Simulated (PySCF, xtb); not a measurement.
CHF2NOSi, SMILES O=C=N[SiH](F)F.

GFN2-xTB run with xtb at its own geometry gives an orbital gap of 6.17 eV and a dipole moment of 2.18 D.

The structure is a stationary point at B3LYP-D3(BJ)/def2-SVP. One conformer was computed; it need not be the lowest.

What does ωB97X/def2-TZVP (PySCF) give? (The exact figures need the calculation; the answer reports its results.)

gap 13.90 eV (levels -11.93 and 1.97 eV), dipole 1.50 D.
